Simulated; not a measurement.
Program: an electronic-structure code.

input.yaml

```yaml
accuracy: low
crystal:
  lattice:
    - [6.479224, 0.0, 0.0]
    - [0.0, 6.479224, 0.0]
    - [0.0, 0.0, 6.479224]
  atoms:
    - { symbol: F, position: [0.39670314, 0.02407039, 0.80507856] }
    - { symbol: H, position: [0.4568742, 0.14918384, 0.8592483] }
    - { symbol: F, position: [0.5232043, 0.31822009, 0.04324667] }
    - { symbol: H, position: [0.44840843, 0.43988279, 0.06857621] }
    - { symbol: F, position: [0.06719527, 0.40840249, 0.27415153] }
    - { symbol: H, position: [-0.01989444, 0.51673398, 0.21913458] }
    - { symbol: F, position: [0.39549129, 0.71985878, 0.06983493] }
    - { symbol: H, position: [0.38530125, 0.82505366, -0.02984864] }
    - { symbol: F, position: [-0.0005764, 0.0335075, 0.28467583] }
    - { symbol: H, position: [0.01738061, 0.18050815, 0.26559467] }
    - { symbol: F, position: [0.5574959, 0.28853171, 0.5222944] }
    - { symbol: H, position: [0.55457516, 0.14247128, 0.49360257] }
    - { symbol: F, position: [0.87482812, 0.68481202, 0.11498921] }
    - { symbol: H, position: [0.92527673, 0.81700474, 0.15023087] }
    - { symbol: F, position: [0.58869828, 0.91466816, 0.36951024] }
    - { symbol: H, position: [0.51277793, 0.84155205, 0.27682739] }
basis:
  ecutwfc: 500.0
kpoints:
  mp_grid: { grid: [1, 1, 1] }
hamiltonian:
  xc: r2scan
scf:
  occupations: { method: fermi_dirac, width: 0.05 }
  lower_state_search: "off"
  max_iter: 73
md:
  timestep: 0.5
  n_steps: 25
  ensemble: nve
  temperature: 350.0
  initial_velocities: maxwell_boltzmann
  seed: 577118
  dt: 0.5
```

Run as:

```bash
$ dft run input.yaml --threads 1 --pin off --max-ram 3072MiB --backend cpu --events-out ev --progress --plain --runs-dir out
```

What happens when this is run?

The program refused the input.

```
Error: YAML parse error: error: line 41 column 3: unknown field `dt`, expected one of timestep, n_steps, ensemble, temperature, temperature_schedule, friction, pressure, stress_2d, fix_cell, beads, quantum_up_to, nose_hoover, initial_velocities, initial_site_velocities, seed, constraints, density_extrapolation, masses
  --> <input>:41:3
   |
39 |   initial_velocities: maxwell_boltzmann
40 |   seed: 577118
41 |   dt: 0.5
   |   ^ unknown field `dt`, expected one of timestep, n_steps, ensemble, temperature, temperature_schedule, friction, pressure, stress_2d, fix_cell, beads, quantum_up_to, nose_hoover, initial_velocities, initial_site_velocities, seed, constraints, density_extrapolation, masses
42 | checkpoint: { write: ck, compress: false, write_wavefunctions: fals…
```

The r2SCAN dynamics run behind this (16 atoms in its input) lasted 0.02 s of wall time on one thread of Arm Neoverse V1. The host was shared with other jobs. The program was a development build.
